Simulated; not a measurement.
Exchange energies: the exact (Fock) value of the Kohn-Sham orbitals and density-functional approximations, as 100 (|E| - |E exact|)/|E exact|, negative where the magnitude is too small. Species: B+ [He] 2s2; Lu2+ [Xe] 4f14 6s1; Sm51+ [Ne] 3s1. Calculated with a radial shooting solver on a logarithmic mesh with Libxc functionals: non-relativistic Kohn-Sham, PBE, spin-polarised, spherical densities, point nucleus. Every spin shell is full or empty, so the densities are truly spherical. Functionals are evaluated on that one density, not self-consistently.

exact (hartree): B+ -3.48367; Lu2+ -282.129; Sm51+ -106.184
LDA: B+ -12.96; Lu2+ -3.82; Sm51+ -7.83
B88: B+ -0.16; Lu2+ +0.30; Sm51+ -0.20
PBE: B+ -0.96; Lu2+ -0.13; Sm51+ -0.81
PBEsol: B+ -5.31; Lu2+ -1.67; Sm51+ -3.57
RPBE: B+ +0.64; Lu2+ +0.01; Sm51+ -0.26
OPTX: B+ +0.02; Lu2+ +1.97; Sm51+ +0.12
SOGGA: B+ -5.45; Lu2+ -1.68; Sm51+ -3.62
EV93: B+ +4.73; Lu2+ -0.25; Sm51+ +0.79
TPSS: B+ +0.50; Lu2+ -0.18; Sm51+ -0.08
revTPSS: B+ +0.30; Lu2+ -0.70; Sm51+ -0.85
r2SCAN: B+ -0.32; Lu2+ +0.01; Sm51+ -0.12
Tao-Mo: B+ +0.66; Lu2+ -0.62; Sm51+ -0.59

Cost: 3 timed runs behind this took 0.08 to 0.26 s of wall time each, on one thread (processor not recorded).
